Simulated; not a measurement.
Results of a calculation; reference values are marked as such.
Sm III, 60 electrons, occupied as [Xe] 4f6. Code: a radial shooting solver on a logarithmic mesh with Libxc functionals. Model: Dirac Kohn-Sham, PBEsol, spin-unpolarised, spherical densities, finite nucleus; open shells fill j = l - 1/2 first; Fermi nuclear charge, rms radius 5.0819 fm.

Normalised radial functions P(r) = r R(r) (large component), r in bohr:

| r | 5p3/2 |
|---|---|
| 0.003762 | 0.0066 |
| 0.004978 | 0.0110 |
| 0.006587 | 0.0180 |
| 0.008715 | 0.0290 |
| 0.01153 | 0.0458 |
| 0.01526 | 0.0701 |
| 0.02019 | 0.1030 |
| 0.02671 | 0.1430 |
| 0.03534 | 0.1831 |
| 0.04676 | 0.2076 |
| 0.06187 | 0.1912 |
| 0.08186 | 0.1077 |
| 0.1083 | -0.0468 |
| 0.1433 | -0.2211 |
| 0.1896 | -0.3007 |
| 0.2509 | -0.1712 |
| 0.3293 | 0.1367 |
| 0.4357 | 0.4196 |
| 0.5765 | 0.3799 |
| 0.7628 | -0.0401 |
| 1.009 | -0.5722 |
| 1.335 | -0.8746 |
| 1.767 | -0.8156 |
| 2.338 | -0.5262 |
| 3.093 | -0.2343 |
| 4.093 | -0.0683 |
| 5.416 | -0.0116 |

5p3/2: eigenvalue -35.412 eV, 3 radial nodes at r = 0.100, 0.295, 0.747 bohr, <r> = 1.68 bohr, 90 % of the charge inside 2.45 bohr.

The run behind this took 0.19 s of wall time on one thread (processor not recorded).
